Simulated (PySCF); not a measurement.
PySCF input for FeF₃, SMILES [F][Fe]([F])[F] (connectivity only; charge and spin as stated), neutral, multiplicity 6, HF/def2-TZVPD. Geometry: PBE-D3(BJ)/def2-SVP. The spin state was assumed, not searched. The isomer is the one that the SMILES or the coordinates give; other isomers of the formula were not compared.

```python
import numpy as np
from pyscf import gto, scf, dft, lo
from pyscf.data import radii
from pyscf.prop.polarizability import uks as pol

mol = gto.M(
    atom='''
    Fe    0.00000000   -0.00000000    0.00000000
    F     1.76823289   -0.00000000   -0.00000000
    F    -0.88411645   -1.53133460   -0.00000000
    F    -0.88411644    1.53133460   -0.00000000
    ''',
    basis='def2-TZVPD',
    charge=0,
    spin=5,
    max_memory=1600,
    verbose=4,
)
mf = scf.UHF(mol).density_fit(auxbasis='def2-universal-jkfit')
mf.conv_tol = 1e-10
mf.max_cycle = 100
mf.kernel()
for _ in range(3):  # follow internal instabilities
    mo, _, stable, _ = mf.stability(return_status=True, nroots=4)
    if stable:
        break
    mf.kernel(mf.make_rdm1(mo, mf.mo_occ))
mf.analyze()

# [left out here: the lines that compute and print the populations, bond orders and multipoles]
```

Log of the run:

```
[...]
spin_pop of  1 F 4py       0.00004
spin_pop of  1 F 4pz       0.00001
spin_pop of  1 F 5px       0.00041
spin_pop of  1 F 5py       0.00010
spin_pop of  1 F 5pz       0.00006
spin_pop of  1 F 3dxy     -0.00021
spin_pop of  1 F 3dyz      0.00001
spin_pop of  1 F 3dz^2     0.00002
spin_pop of  1 F 3dxz     -0.00018
spin_pop of  1 F 3dx2-y2   -0.00005
spin_pop of  1 F 4dxy     -0.00002
spin_pop of  1 F 4dyz      0.00009
spin_pop of  1 F 4dz^2     0.00011
spin_pop of  1 F 4dxz      0.00009
spin_pop of  1 F 4dx2-y2    0.00002
spin_pop of  1 F 5dxy      0.00003
spin_pop of  1 F 5dyz      0.00017
spin_pop of  1 F 5dz^2     0.00021
spin_pop of  1 F 5dxz      0.00015
spin_pop of  1 F 5dx2-y2   -0.00005
spin_pop of  1 F 4f-3     -0.00000
spin_pop of  1 F 4f-2      0.00000
spin_pop of  1 F 4f-1     -0.00000
spin_pop of  1 F 4f+0     -0.00000
spin_pop of  1 F 4f+1     -0.00000
spin_pop of  1 F 4f+2     -0.00000
spin_pop of  1 F 4f+3     -0.00000
spin_pop of  2 F 1s       -0.00000
spin_pop of  2 F 2s        0.01123
spin_pop of  2 F 3s        0.00149
spin_pop of  2 F 4s        0.00002
spin_pop of  2 F 5s        0.00015
spin_pop of  2 F 6s        0.00012
spin_pop of  2 F 2px       0.70670
spin_pop of  2 F 2py       0.26395
spin_pop of  2 F 2pz       0.00903
spin_pop of  2 F 3px       0.00150
spin_pop of  2 F 3py       0.00142
spin_pop of  2 F 3pz       0.00151
spin_pop of  2 F 4px       0.00025
spin_pop of  2 F 4py       0.00023
spin_pop of  2 F 4pz      -0.00023
spin_pop of  2 F 5px       0.00003
spin_pop of  2 F 5py       0.00011
spin_pop of  2 F 5pz       0.00000
spin_pop of  2 F 3dxy     -0.00038
spin_pop of  2 F 3dyz     -0.00003
spin_pop of  2 F 3dz^2     0.00007
spin_pop of  2 F 3dxz     -0.00003
spin_pop of  2 F 3dx2-y2    0.00019
spin_pop of  2 F 4dxy      0.00002
spin_pop of  2 F 4dyz     -0.00001
spin_pop of  2 F 4dz^2     0.00007
spin_pop of  2 F 4dxz      0.00001
spin_pop of  2 F 4dx2-y2    0.00028
spin_pop of  2 F 5dxy     -0.00006
spin_pop of  2 F 5dyz      0.00002
spin_pop of  2 F 5dz^2     0.00017
spin_pop of  2 F 5dxz      0.00006
spin_pop of  2 F 5dx2-y2    0.00023
spin_pop of  2 F 4f-3      0.00002
spin_pop of  2 F 4f-2      0.00001
spin_pop of  2 F 4f-1      0.00001
spin_pop of  2 F 4f+0      0.00003
spin_pop of  2 F 4f+1      0.00002
spin_pop of  2 F 4f+2      0.00000
spin_pop of  2 F 4f+3      0.00001
spin_pop of  3 F 1s       -0.00000
spin_pop of  3 F 2s        0.00732
spin_pop of  3 F 3s        0.00194
spin_pop of  3 F 4s       -0.00008
spin_pop of  3 F 5s        0.00021
spin_pop of  3 F 6s        0.00021
spin_pop of  3 F 2px       0.02727
spin_pop of  3 F 2py       0.02184
spin_pop of  3 F 2pz       0.02031
spin_pop of  3 F 3px       0.00009
spin_pop of  3 F 3py       0.00079
spin_pop of  3 F 3pz       0.00067
spin_pop of  3 F 4px       0.00039
spin_pop of  3 F 4py       0.00050
spin_pop of  3 F 4pz      -0.00000
spin_pop of  3 F 5px       0.00027
spin_pop of  3 F 5py       0.00031
spin_pop of  3 F 5pz       0.00006
spin_pop of  3 F 3dxy     -0.00016
spin_pop of  3 F 3dyz     -0.00015
spin_pop of  3 F 3dz^2    -0.00001
spin_pop of  3 F 3dxz     -0.00002
spin_pop of  3 F 3dx2-y2   -0.00013
spin_pop of  3 F 4dxy     -0.00003
spin_pop of  3 F 4dyz      0.00005
spin_pop of  3 F 4dz^2     0.00010
spin_pop of  3 F 4dxz      0.00013
spin_pop of  3 F 4dx2-y2    0.00005
spin_pop of  3 F 5dxy     -0.00006
spin_pop of  3 F 5dyz      0.00010
spin_pop of  3 F 5dz^2     0.00019
spin_pop of  3 F 5dxz      0.00022
spin_pop of  3 F 5dx2-y2    0.00006
spin_pop of  3 F 4f-3     -0.00000
spin_pop of  3 F 4f-2     -0.00000
spin_pop of  3 F 4f-1     -0.00000
spin_pop of  3 F 4f+0     -0.00000
spin_pop of  3 F 4f+1     -0.00000
spin_pop of  3 F 4f+2     -0.00000
spin_pop of  3 F 4f+3     -0.00000
 ** Mulliken Spin Density (per atom)  **
spin density of  0 Fe =      3.84113
spin density of  1 F =      0.07820
spin density of  2 F =      0.99822
spin density of  3 F =      0.08245
 ** Mulliken pop alpha/beta on meta-lowdin orthogonal AOs **
 ** Mulliken pop       alpha | beta **
pop of  0 Fe 1s        1.00000 | 1.00000
pop of  0 Fe 2s        0.99995 | 0.99997
pop of  0 Fe 3s        0.99982 | 0.99970
pop of  0 Fe 4s        0.12333 | 0.17259
pop of  0 Fe 5s        0.00281 | 0.00389
pop of  0 Fe 6s        0.00105 | 0.00077
pop of  0 Fe 2px       0.99999 | 1.00000
pop of  0 Fe 2py       0.99999 | 1.00000
pop of  0 Fe 2pz       0.99999 | 1.00000
pop of  0 Fe 3px       0.99988 | 0.99959
pop of  0 Fe 3py       0.99987 | 0.99976
pop of  0 Fe 3pz       0.99994 | 0.99946
pop of  0 Fe 4px       0.00452 | 0.00241
pop of  0 Fe 4py       0.00229 | 0.00222
pop of  0 Fe 4pz       0.00228 | 0.00241
pop of  0 Fe 5px       0.00183 | 0.00082
pop of  0 Fe 5py       0.00113 | 0.00061
pop of  0 Fe 5pz       0.00034 | 0.00032
pop of  0 Fe 6px       0.00018 | 0.00015
pop of  0 Fe 6py       0.00023 | 0.00023
pop of  0 Fe 6pz       0.00036 | 0.00040
pop of  0 Fe 3dxy      0.98979 | 0.07093
pop of  0 Fe 3dyz      0.99278 | 0.02221
pop of  0 Fe 3dz^2     0.98134 | 0.86108
pop of  0 Fe 3dxz      0.99300 | 0.02587
pop of  0 Fe 3dx2-y2    0.98978 | 0.09371
pop of  0 Fe 4dxy      0.00519 | 0.00201
pop of  0 Fe 4dyz      0.00447 | 0.00078
pop of  0 Fe 4dz^2     0.00245 | 0.00159
pop of  0 Fe 4dxz      0.00477 | 0.00155
pop of  0 Fe 4dx2-y2    0.00377 | 0.00170
pop of  0 Fe 5dxy      0.00033 | 0.00023
pop of  0 Fe 5dyz      0.00057 | 0.00022
pop of  0 Fe 5dz^2     0.00035 | 0.00040
pop of  0 Fe 5dxz      0.00038 | 0.00007
pop of  0 Fe 5dx2-y2    0.00068 | 0.00033
pop of  0 Fe 6dxy      0.00022 | 0.00021
pop of  0 Fe 6dyz      0.00011 | 0.00014
pop of  0 Fe 6dz^2     0.00003 | 0.00014
pop of  0 Fe 6dxz      0.00011 | 0.00015
pop of  0 Fe 6dx2-y2    0.00021 | 0.00017
pop of  0 Fe 4f-3      0.00011 | 0.00007
pop of  0 Fe 4f-2      0.00004 | 0.00003
pop of  0 Fe 4f-1      0.00006 | 0.00008
pop of  0 Fe 4f+0      0.00008 | 0.00019
pop of  0 Fe 4f+1      0.00004 | 0.00012
pop of  0 Fe 4f+2      0.00005 | 0.00003
pop of  0 Fe 4f+3      0.00012 | 0.00014
pop of  1 F 1s        1.00000 | 1.00000
pop of  1 F 2s        0.97493 | 0.96795
pop of  1 F 3s        0.00300 | 0.00096
pop of  1 F 4s        0.00014 | 0.00009
pop of  1 F 5s        0.00034 | 0.00012
pop of  1 F 6s        0.00028 | 0.00008
pop of  1 F 2px       0.96723 | 0.94519
pop of  1 F 2py       0.99408 | 0.97008
pop of  1 F 2pz       0.99340 | 0.97346
pop of  1 F 3px       0.00263 | 0.00238
pop of  1 F 3py       0.00331 | 0.00336
pop of  1 F 3pz       0.00412 | 0.00342
pop of  1 F 4px       0.00207 | 0.00122
pop of  1 F 4py       0.00052 | 0.00048
pop of  1 F 4pz       0.00040 | 0.00039
pop of  1 F 5px       0.00067 | 0.00026
pop of  1 F 5py       0.00032 | 0.00022
pop of  1 F 5pz       0.00024 | 0.00019
pop of  1 F 3dxy      0.00071 | 0.00092
pop of  1 F 3dyz      0.00002 | 0.00001
pop of  1 F 3dz^2     0.00031 | 0.00029
pop of  1 F 3dxz      0.00075 | 0.00093
pop of  1 F 3dx2-y2    0.00089 | 0.00094
pop of  1 F 4dxy      0.00047 | 0.00049
pop of  1 F 4dyz      0.00010 | 0.00001
pop of  1 F 4dz^2     0.00019 | 0.00007
pop of  1 F 4dxz      0.00060 | 0.00051
pop of  1 F 4dx2-y2    0.00034 | 0.00032
pop of  1 F 5dxy      0.00031 | 0.00029
pop of  1 F 5dyz      0.00018 | 0.00001
pop of  1 F 5dz^2     0.00024 | 0.00004
pop of  1 F 5dxz      0.00041 | 0.00026
pop of  1 F 5dx2-y2    0.00011 | 0.00016
pop of  1 F 4f-3      0.00001 | 0.00001
pop of  1 F 4f-2      0.00000 | 0.00000
pop of  1 F 4f-1      0.00000 | 0.00000
pop of  1 F 4f+0      0.00000 | 0.00000
pop of  1 F 4f+1      0.00000 | 0.00001
pop of  1 F 4f+2      0.00000 | 0.00000
pop of  1 F 4f+3      0.00001 | 0.00001
pop of  2 F 1s        0.99999 | 1.00000
pop of  2 F 2s        0.98361 | 0.97238
pop of  2 F 3s        0.00212 | 0.00062
pop of  2 F 4s        0.00016 | 0.00014
pop of  2 F 5s        0.00020 | 0.00005
pop of  2 F 6s        0.00016 | 0.00004
pop of  2 F 2px       0.99285 | 0.28615
pop of  2 F 2py       0.99138 | 0.72742
pop of  2 F 2pz       0.99683 | 0.98780
pop of  2 F 3px       0.00339 | 0.00189
pop of  2 F 3py       0.00170 | 0.00029
pop of  2 F 3pz       0.00181 | 0.00029
pop of  2 F 4px       0.00055 | 0.00030
pop of  2 F 4py       0.00091 | 0.00068
pop of  2 F 4pz       0.00044 | 0.00067
pop of  2 F 5px       0.00011 | 0.00008
pop of  2 F 5py       0.00016 | 0.00005
pop of  2 F 5pz       0.00006 | 0.00006
pop of  2 F 3dxy      0.00084 | 0.00123
pop of  2 F 3dyz      0.00037 | 0.00041
pop of  2 F 3dz^2     0.00044 | 0.00037
pop of  2 F 3dxz      0.00012 | 0.00015
pop of  2 F 3dx2-y2    0.00071 | 0.00052
pop of  2 F 4dxy      0.00041 | 0.00039
pop of  2 F 4dyz      0.00020 | 0.00021
pop of  2 F 4dz^2     0.00018 | 0.00011
pop of  2 F 4dxz      0.00009 | 0.00008
pop of  2 F 4dx2-y2    0.00048 | 0.00021
pop of  2 F 5dxy      0.00030 | 0.00036
pop of  2 F 5dyz      0.00018 | 0.00016
pop of  2 F 5dz^2     0.00022 | 0.00005
pop of  2 F 5dxz      0.00013 | 0.00006
pop of  2 F 5dx2-y2    0.00051 | 0.00027
pop of  2 F 4f-3      0.00002 | 0.00000
pop of  2 F 4f-2      0.00001 | 0.00000
pop of  2 F 4f-1      0.00002 | 0.00000
pop of  2 F 4f+0      0.00003 | 0.00000
pop of  2 F 4f+1      0.00003 | 0.00000
pop of  2 F 4f+2      0.00000 | 0.00000
pop of  2 F 4f+3      0.00002 | 0.00001
pop of  3 F 1s        1.00000 | 1.00000
pop of  3 F 2s        0.97511 | 0.96779
pop of  3 F 3s        0.00313 | 0.00119
pop of  3 F 4s        0.00015 | 0.00023
pop of  3 F 5s        0.00036 | 0.00015
pop of  3 F 6s        0.00029 | 0.00008
pop of  3 F 2px       0.99056 | 0.96328
pop of  3 F 2py       0.97136 | 0.94952
pop of  3 F 2pz       0.99343 | 0.97312
pop of  3 F 3px       0.00283 | 0.00274
pop of  3 F 3py       0.00299 | 0.00220
pop of  3 F 3pz       0.00408 | 0.00341
pop of  3 F 4px       0.00107 | 0.00069
pop of  3 F 4py       0.00162 | 0.00112
pop of  3 F 4pz       0.00041 | 0.00041
pop of  3 F 5px       0.00044 | 0.00018
pop of  3 F 5py       0.00056 | 0.00024
pop of  3 F 5pz       0.00025 | 0.00019
pop of  3 F 3dxy      0.00086 | 0.00102
pop of  3 F 3dyz      0.00064 | 0.00079
pop of  3 F 3dz^2     0.00031 | 0.00032
pop of  3 F 3dxz      0.00015 | 0.00016
pop of  3 F 3dx2-y2    0.00080 | 0.00093
pop of  3 F 4dxy      0.00039 | 0.00042
pop of  3 F 4dyz      0.00050 | 0.00045
pop of  3 F 4dz^2     0.00018 | 0.00007
pop of  3 F 4dxz      0.00020 | 0.00007
pop of  3 F 4dx2-y2    0.00044 | 0.00039
pop of  3 F 5dxy      0.00023 | 0.00029
pop of  3 F 5dyz      0.00033 | 0.00023
pop of  3 F 5dz^2     0.00022 | 0.00003
pop of  3 F 5dxz      0.00026 | 0.00003
pop of  3 F 5dx2-y2    0.00019 | 0.00013
pop of  3 F 4f-3      0.00001 | 0.00001
pop of  3 F 4f-2      0.00000 | 0.00000
pop of  3 F 4f-1      0.00000 | 0.00000
pop of  3 F 4f+0      0.00000 | 0.00000
pop of  3 F 4f+1      0.00000 | 0.00000
pop of  3 F 4f+2      0.00000 | 0.00000
pop of  3 F 4f+3      0.00001 | 0.00001
In total            29.00000 | 24.00000
 [note: PySCF takes these on meta-Lowdin orbitals]
 ** Mulliken atomic charges   ( Nelec_alpha | Nelec_beta ) **
charge of  0Fe =      1.61994  (    14.11060     10.26946 )
charge of  1F =     -0.82843  (     4.95332      4.87511 )
charge of  2F =      0.03473  (     4.98174      3.98353 )
charge of  3F =     -0.82624  (     4.95434      4.87190 )
Dipole moment(X, Y, Z, Debye): -3.29599, -5.52027,  0.03348
Mulliken charges [ 1.8063 -0.888  -0.0423 -0.876 ] spin [3.9222 0.0384 0.9891 0.0503]
lowdin charges [ 1.1054 -0.6093  0.1072 -0.6033] spin [3.8499 0.0694 1.0044 0.0763]
meta_lowdin charges [ 1.6199 -0.8284  0.0347 -0.8262] spin [3.8411 0.0782 0.9982 0.0824]
bond order Fe1-F2: Mayer 0.237, Wiberg (Lowdin) 1.126
bond order Fe1-F3: Mayer 0.018, Wiberg (Lowdin) 0.892
bond order Fe1-F4: Mayer 0.222, Wiberg (Lowdin) 1.129
dipole / D [-3.296  -5.5203  0.0335] traceless quadrupole (Buckingham) / D A [[-8.0148  7.6101 -0.0919]
 [ 7.6101  0.7714 -0.0477]
 [-0.0919 -0.0477  7.2433]]
ESP charges [ 1.0156 -0.5993  0.1715 -0.5879]
Isotropic polarizability 13.6588712176
Polarizability anisotropy 8.56629547807
```

Convergence was not reached.
